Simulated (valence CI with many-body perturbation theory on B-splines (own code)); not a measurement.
**E1 line list for Th85+**

Computed by configuration interaction combined with many-body perturbation theory (CI+MBPT): three valence electrons over a frozen Dirac-Fock core [He], a basis of 11 s, 11 p, 9 d, 7 f, 5 g, 2 h, 1 i functions for each j, with the one-electron correlation potential Σ1 (screened to all orders), the two-electron term Σ2, the three-electron term Σ3, Breit, model QED; selected single and double excitations, second order for the rest (own B-spline code, finite nucleus).

The last digits are not significant, and no measured levels were compared; by estimate large intervals hold to a few tenths of a per cent, small ones and those within an open d or f shell to about a per cent.

Lines 101 to 150 of 269 in falling wavelength, among levels below 1698.4 Ry, chosen from the strongest by gf and those to the six lowest levels. Wavelengths and rates use the calculated energies. Electric multipoles are in the length gauge, E1 and E2 with the static RPA response of the core. Weak lines are less certain than strong ones. Lines between different terms over intervals too small for the method are left out, as are lines whose strength nearly cancels. The highest levels of a list are the least certain.

Levels are named by their leading jj configuration (3d3/2^4 stands for four electrons in 3d with j = 3/2), which in mixed levels can hold well under half, so a name can repeat and another be missing. Letters in brackets count levels of one name in rising energy.

```tsv
λ vac (nm)	Upper	Lower	A (s⁻¹)	S (a.u.)
0.3038	(2p1/2 2p3/2 3p3/2) J=5/2 [b]	(2s 2p1/2 3p3/2) J=5/2	3.06e+13	2.54e-03
0.3037	(2s 2p3/2 3p3/2) J=3/2 [b]	(2s^2 3p3/2) J=3/2	8.90e+13	4.92e-03
0.3036	(2s 2p3/2 3d3/2) J=1/2 [b]	(2s^2 3d3/2) J=3/2	9.62e+13	2.66e-03
0.3035	(2s 2p3/2 3s) J=3/2 [b]	(2s^2 3s) J=1/2	8.76e+13	4.84e-03
0.3033	(2s 2p3/2 3p3/2) J=1/2 [b]	(2s^2 3p3/2) J=3/2	9.06e+13	2.50e-03
0.3032	(2p1/2 2p3/2 3s) J=3/2 [a]	(2s 2p1/2 3s) J=1/2 [a]	5.47e+13	3.01e-03
0.3031	(2s 2p1/2 2p3/2) J=1/2	(2s^2 2p1/2) J=1/2	9.62e+13	2.64e-03
0.3031	(2s 2p1/2 2p3/2) J=3/2 [b]	(2s^2 2p1/2) J=1/2	9.11e+13	5.00e-03
0.3024	(2p1/2^2 2p3/2) J=3/2	(2s 2p1/2^2) J=1/2	6.83e+13	3.73e-03
0.3024	(2p1/2 2p3/2^2) J=1/2	(2s 2p1/2 2p3/2) J=3/2 [b]	9.71e+13	2.65e-03
0.3024	(2p1/2 2p3/2^2) J=1/2	(2s 2p1/2 2p3/2) J=1/2	4.70e+13	1.28e-03
0.3023	(2p1/2 2p3/2^2) J=3/2	(2s 2p1/2 2p3/2) J=5/2	7.45e+12	4.06e-04
0.3017	(2s 2p3/2^2) J=1/2	(2s^2 2p3/2) J=3/2	7.37e+13	2.00e-03
0.3017	(2s 2p3/2^2) J=3/2	(2s^2 2p3/2) J=3/2	1.41e+14	7.66e-03
0.3008	(2p1/2 2p3/2^2) J=5/2	(2s 2p1/2 2p3/2) J=5/2	6.57e+13	5.30e-03
0.2992	(2p1/2 2p3/2^2) J=3/2	(2s 2p1/2 2p3/2) J=3/2 [a]	6.99e+13	3.70e-03
0.2977	(2p1/2 2p3/2^2) J=5/2	(2s 2p1/2 2p3/2) J=3/2 [a]	1.48e+12	1.16e-04
0.2964	(2p3/2^3) J=3/2	(2s 2p3/2^2) J=5/2	3.78e+13	1.94e-03
0.2669	(2s^2 4s) J=1/2	(2s^2 3p3/2) J=3/2	1.64e+14	3.07e-03
0.2101	(2s^2 4p1/2) J=1/2	(2s^2 3s) J=1/2	2.20e+14	2.01e-03
0.09365	(2s 2p1/2 3s) J=1/2 [a]	(2s 2p1/2 2p3/2) J=1/2	3.19e+13	2.58e-05
0.09342	(2s 2p1/2 3s) J=3/2	(2s 2p1/2 2p3/2) J=1/2	1.75e+13	2.81e-05
0.09310	(2s 2p1/2 3s) J=1/2 [b]	(2s 2p1/2 2p3/2) J=1/2	2.50e+14	1.99e-04
0.09306	(2p1/2 2p3/2 3s) J=5/2	(2p1/2 2p3/2^2) J=5/2	3.11e+14	7.42e-04
0.09298	(2p1/2 2p3/2 3s) J=3/2 [b]	(2p1/2 2p3/2^2) J=5/2	4.70e+14	7.45e-04
0.09271	(2s 2p1/2 3s) J=3/2	(2s 2p1/2 2p3/2) J=5/2	5.04e+14	7.93e-04
0.09268	(2s 2p3/2 3s) J=5/2	(2s 2p3/2^2) J=5/2	3.17e+14	7.47e-04
0.09264	(2s 2p1/2 3s) J=1/2 [a]	(2s 2p1/2 2p3/2) J=3/2 [a]	5.82e+14	4.56e-04
0.09254	(2s^2 3s) J=1/2	(2s^2 2p3/2) J=3/2	6.60e+14	5.16e-04
0.09242	(2s 2p3/2 3s) J=3/2 [a]	(2s 2p3/2^2) J=5/2	4.94e+14	7.70e-04
0.09241	(2s 2p1/2 3s) J=3/2	(2s 2p1/2 2p3/2) J=3/2 [a]	4.11e+13	6.40e-05
0.08548	(2s 2p1/2 3d3/2) J=3/2 [a]	(2s 2p1/2 2p3/2) J=1/2	1.79e+13	2.21e-05
0.08522	(2p1/2^2 3d3/2) J=3/2	(2p1/2^2 2p3/2) J=3/2	5.96e+14	7.28e-04
0.08515	(2p1/2 2p3/2 3d3/2) J=5/2 [a]	(2p1/2 2p3/2^2) J=5/2	3.29e+14	6.02e-04
0.08515	(2s 2p1/2 3d3/2) J=3/2 [b]	(2s 2p1/2 2p3/2) J=1/2	8.53e+13	1.04e-04
0.08513	(2s 2p1/2 3d3/2) J=1/2	(2s 2p1/2 2p3/2) J=1/2	3.17e+14	1.93e-04
0.08491	(2p1/2 2p3/2 3d3/2) J=3/2 [b]	(2p1/2 2p3/2^2) J=5/2	5.07e+14	6.12e-04
0.08489	(2s 2p1/2 3d3/2) J=3/2 [a]	(2s 2p1/2 2p3/2) J=5/2	1.38e+13	1.67e-05
0.08468	(2s 2p1/2 3d3/2) J=5/2	(2s 2p1/2 2p3/2) J=5/2	5.50e+14	9.90e-04
0.08464	(2s 2p1/2 3d3/2) J=3/2 [a]	(2s 2p1/2 2p3/2) J=3/2 [a]	3.00e+14	3.59e-04
0.08457	(2s 2p3/2 3d3/2) J=5/2 [a]	(2s 2p3/2^2) J=5/2	3.25e+14	5.82e-04
0.08457	(2s 2p1/2 3d3/2) J=3/2 [b]	(2s 2p1/2 2p3/2) J=5/2	1.34e+14	1.60e-04
0.08452	(2s 2p3/2 3d3/2) J=3/2 [a]	(2s 2p3/2^2) J=5/2	5.65e+14	6.74e-04
0.08447	(2s^2 3d3/2) J=3/2	(2s^2 2p3/2) J=3/2	6.12e+14	7.28e-04
0.08443	(2s 2p1/2 3d3/2) J=5/2	(2s 2p1/2 2p3/2) J=3/2 [a]	3.53e+13	6.30e-05
0.08432	(2s 2p1/2 3d3/2) J=3/2 [b]	(2s 2p1/2 2p3/2) J=3/2 [a]	2.71e+14	3.21e-04
0.08429	(2s 2p1/2 3d3/2) J=1/2	(2s 2p1/2 2p3/2) J=3/2 [a]	7.83e+13	4.63e-05
0.08387	(2s 2p1/2 3d5/2) J=5/2 [a]	(2s 2p1/2 2p3/2) J=3/2 [b]	3.68e+14	6.43e-04
0.08383	(2s 2p3/2 3d5/2) J=5/2 [a]	(2s 2p3/2^2) J=3/2	4.59e+14	8.01e-04
0.08376	(2s 2p3/2 3d5/2) J=3/2 [a]	(2s 2p3/2^2) J=3/2	1.11e+15	1.29e-03
```

Cost: the calculation behind this took 96 s (wall time) on one thread of Arm Neoverse V2. The host was shared with other jobs.
